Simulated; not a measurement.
Question: All-electron atom: Lr in [Rn] 5f11 6d1 7s2 7p3 (not the ground configuration). Calculated with a radial shooting solver on a logarithmic mesh with Libxc functionals: scalar-relativistic Kohn-Sham, PBE, spin-unpolarised, spherical densities, point nucleus. Some entries of the table are withheld. Estimate them.

| orbital | occ. | eigenvalue (eV) | r(max) (bohr) | <r^2> (bohr^2) |
|---|---|---|---|---|
| 1s | 2 | (1) | 0.006451 | 0.0001855 |
| 2s | 2 | -30229.52 | 0.04001 | 0.002731 |
| 2p | 6 | -23856.22 | (2) | 0.002641 |
| 3s | 2 | -7918.072 | 0.1145 | 0.01760 |
| 3p | 6 | -6195.605 | 0.1206 | 0.02000 |
| 3d | 10 | -4977.421 | 0.09922 | 0.01686 |
| 4s | 2 | -2166.456 | 0.2538 | 0.07942 |
| 4p | 6 | -1607.764 | (3) | 0.09656 |
| 4d | 10 | -1143.413 | 0.2801 | 0.1042 |
| 4f | 14 | -683.1655 | 0.2384 | 0.09716 |
| 5s | 2 | -529.5368 | 0.5131 | 0.3183 |
| 5p | 6 | -348.5576 | 0.5783 | 0.4155 |
| 5d | 10 | -186.2943 | 0.6411 | 0.5493 |
| 6s | 2 | -92.9637 | 1.052 | 1.430 |
| 6p | 6 | -47.5456 | 1.267 | 2.206 |
| 5f | 11 | -36.7001 | 0.7484 | 0.9850 |
| 7s | 2 | -11.1865 | 2.476 | 8.771 |
| 6d | 1 | -10.8788 | 1.697 | 4.934 |
| 7p | 3 | -3.7790 | 3.389 | 18.01 |

Answer: 
(1) 1s eigenvalue (eV): -154379.4
(2) 2p r(max) (bohr): 0.03567
(3) 4p r(max) (bohr): 0.2777

Timing: the calculation behind this took 0.16 s of wall time on one thread (processor not recorded).
